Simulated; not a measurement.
Ionisation of the fermium ion Fm88+, [Ne] 3s2, to [Ne] 3s1 as the strength of local exchange is varied. All-electron calculation, scalar-relativistic Kohn-Sham, Slater X-alpha exchange (alpha = 2/3 is LDA exchange), no correlation, spin-polarised, spherical densities, finite nucleus; Fermi nuclear charge, rms radius 5.89 fm (estimated from 0.836 A^(1/3) + 0.57 fm). Program: a radial shooting solver on a logarithmic mesh with Libxc functionals.

| alpha | E(Fm88+) (hartree) | exchange (hartree) | IE (eV) | -e of the level emptied (eV) | <r> of it (bohr) |
|---|---|---|---|---|---|
| 0.598 | -23089.9824 | -181.1917 | 14872.0 | 14794.3 (3s) | 0.1217 |
| 0.619 | -23096.4616 | -187.5928 | 14877.8 | 14800.7 (3s) | 0.1217 |
| 0.624 | -23098.0045 | -189.1173 | 14879.2 | 14802.2 (3s) | 0.1217 |
| 0.667 | -23111.2765 | -202.2337 | 14891.1 | 14815.3 (3s) | 0.1216 |
| 0.892 | -23180.8150 | -271.0437 | 14953.6 | 14884.0 (3s) | 0.1213 |
| 0.964 | -23203.1000 | -293.1259 | 14973.7 | 14906.0 (3s) | 0.1212 |
| 0.985 | -23209.6028 | -299.5724 | 14979.5 | 14912.4 (3s) | 0.1211 |

NIST Atomic Spectra Database: 14800 +/- 300 eV (theoretical). The central value is not met in this range of alpha.

Beside tabulated values, note that scalar-relativistic runs lack spin-orbit coupling.

Time and hardware: 14 timed runs behind this took 0.09 to 0.11 s of wall time each (median 0.1 s), on one thread (processor not recorded).
